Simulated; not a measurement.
C$_{2}$H$_{9}$BSi$_{2}$, SMILES `BC(=C)[SiH2][SiH3]`, relaxed with RKS PBE0-D4/def2-TZVP from a PBE-D4/def2-SVP geometry. The force threshold is 0.005 eV/Å; the program also tests the step.

Total charge 0; spin multiplicity 1.

Start:

```xyz
14

B    -0.217    1.296   -1.568
C     0.739    0.549   -0.599
C     1.854    1.200   -0.159
Si    0.304   -1.190    0.006
Si   -1.585   -1.070    1.409
H     0.102    2.394   -1.994
H    -1.281    0.815   -1.917
H     2.083    2.228   -0.500
H     2.575    0.755    0.553
H     1.459   -1.795    0.767
H    -0.016   -2.079   -1.168
H    -1.261   -0.258    2.637
H    -2.725   -0.401    0.687
H    -2.030   -2.442    1.846
```

| step | energy (eV) | largest force (eV/Å) | largest move (Å) |
| --- | --- | --- | --- |
| 1 | -18642.0231 | 0.633 | 0.000 |
| 2 | -18642.0745 | 0.123 | 0.033 |
| 3 | -18642.0759 | 0.118 | 0.023 |
| 4 | -18642.0778 | 0.089 | 0.024 |
| 5 | -18642.0785 | 0.034 | 0.017 |
| 6 | -18642.0786 | 0.013 | 0.009 |
| 7 | -18642.0786 | 0.004 | 0.016 |
| 8 | -18642.0787 | 0.004 | 0.007 |
| 9 | -18642.0787 | 0.003 | 0.007 |

End:

```xyz
14

B    -0.212    1.311   -1.552
C     0.727    0.549   -0.595
C     1.845    1.174   -0.186
Si    0.300   -1.165    0.024
Si   -1.590   -1.076    1.404
H     0.119    2.391   -1.956
H    -1.265    0.856   -1.900
H     2.083    2.179   -0.533
H     2.561    0.726    0.502
H     1.448   -1.734    0.787
H     0.011   -2.062   -1.130
H    -1.297   -0.265    2.617
H    -2.728   -0.444    0.682
H    -2.002   -2.440    1.835
```

Hardware: 4 threads of an Arm Neoverse V1 on a shared host. Wall time 49 s, peak host memory 0.64 GiB.
